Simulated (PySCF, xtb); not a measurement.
W(O)(NH)(NH2)(Me) (CH6N2OW), SMILES [NH]=[W]([NH2])(=[O])[CH3], multiplicity 1.

GFN2-xTB (xtb 6.7.1) at its own geometry gives an orbital gap of 2.74 eV and a dipole moment of 5.00 D.

Coordinates come from a B3LYP-D3(BJ)/def2-SVP optimisation. The spin state was assumed, not searched. The structure was generated by enumeration; whether it is a known compound was not checked. The def2 effective core potentials stand for the cores of W; spin–orbit coupling is left out. One conformer was computed; it need not be the lowest.

Question: What does HF/def2-TZVP run with PySCF give? (The exact figures need the calculation; the answer reports its results.)

Answer: gap 13.34 eV (levels -11.05 and 2.29 eV), dipole 3.08 D.
